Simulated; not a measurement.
Coulomb parameter of the 6d shell of the bohrium ion Bh+ in the model configuration [Rn] 5f14 6d5 7s1, as a second difference U = [E(n + 0.25) + E(n - 0.25) - 2 E(n)] / (0.25)^2 with all orbitals relaxed. "Bare": the charge of the atom changes with n. "Screened": the 7s shell takes up the change at fixed total charge, which measures U(6d,6d) + U(7s,7s) - 2 U(6d,7s). Calculated with a radial shooting solver on a logarithmic mesh with Libxc functionals: Dirac Kohn-Sham, PBE, spin-unpolarised, spherical densities, finite nucleus; open shells are shared between the two j in proportion to 2j + 1; Fermi nuclear charge, rms radius 5.97 fm (estimated from 0.836 A^(1/3) + 0.57 fm).

case	configuration	E - E(n) (eV)
start	[Rn] 5f14 6d5 7s1	0.000
bare +0.25	[Rn] 5f14 6d5.25 7s1	-2.731
bare -0.25	[Rn] 5f14 6d4.75 7s1	3.290
screened +0.25	[Rn] 5f14 6d5.25 7s0.75	0.581
screened -0.25	[Rn] 5f14 6d4.75 7s1.25	-0.560

U(bare) = 8.946 eV, U(screened by 7s) = 0.344 eV.

Time and hardware: 5 timed runs behind this took 0.3 to 0.33 s of wall time each (median 0.31 s), on one thread (processor not recorded).
